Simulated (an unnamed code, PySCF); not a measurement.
Reaction R1 → P1 + P2, each structure at its B3LYP-D3(BJ)/def2-SVP stationary point, reached from a drawn start (curvature not checked).
R1: C4H12Sn (SMILES [CH3][Sn]([CH3])([CH3])[CH3]), charge 0, multiplicity 1.
P1: C3H8Sn (SMILES [CH2]=[Sn]([CH3])[CH3]), charge 0, multiplicity 1.
P2, CH4 (SMILES C) (charge 0, multiplicity 1):
```xyz
5

C      0.0000     0.0000     0.0000
H     -0.7180    -0.2866    -0.7814
H      0.1170     1.0930     0.0070
H     -0.3708    -0.3352     0.9791
H      0.9718    -0.4712    -0.2047
```

P less R. No zero-point or thermal terms; no spin–orbit coupling.

Frozen-core correlation throughout. In cc and def2 sets filled d and f shells under p-block atoms count as core. CBS(a, b) extrapolates the correlation energy as X⁻³ and adds the Hartree–Fock energy of set b.

Run with the unnamed code with Gaussian orbitals; PySCF for the D3/D4 terms. No computed number here is a measurement. Elements past Kr take the def2 small-core potentials, without spin–orbit coupling.

PBE/def2-TZVPP gives 42.96 kcal/mol for the reaction energy.

**Question.** How do the other levels lie against it? Give each less PBE: PBE-D3(BJ)/def2-TZVPP, r2SCAN/def2-TZVPP, B3LYP/def2-TZVPP, wB97M-V/def2-TZVPP, MP2/CBS(def2-TZVPP, def2-QZVPP), MP2/CBS(def2-TZVPP, def2-QZVPP) + ΔCCSD(T)/def2-TZVPP.

**Answer.** PBE-D3(BJ)/def2-TZVPP 1.96; r2SCAN/def2-TZVPP 3.87; B3LYP/def2-TZVPP -0.45; wB97M-V/def2-TZVPP 7.25; MP2/CBS(def2-TZVPP, def2-QZVPP) 5.72; MP2/CBS(def2-TZVPP, def2-QZVPP) + ΔCCSD(T)/def2-TZVPP 4.29 kcal/mol. 5 of 6 lie above PBE; the widest gap is to wB97M-V/def2-TZVPP.
